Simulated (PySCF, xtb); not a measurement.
C9H8SSe, SMILES Cc1ccsc1-c1[se]ccc1.

GFN2-xTB in xtb at its own geometry gives an orbital gap of 2.60 eV and a dipole moment of 0.73 D.

The structure is a stationary point at PBE-D3(BJ)/def2-SVP. This is a generated structure with no PubChem entry under its InChIKey; it may be hypothetical. The values are those of a single conformer.

What does M06-2X/def2-SVP run with PySCF give? (An estimate is asked for; the answer gives what the named calculation found.)

gap 6.07 eV (levels -6.74 and -0.67 eV), dipole 0.58 D.
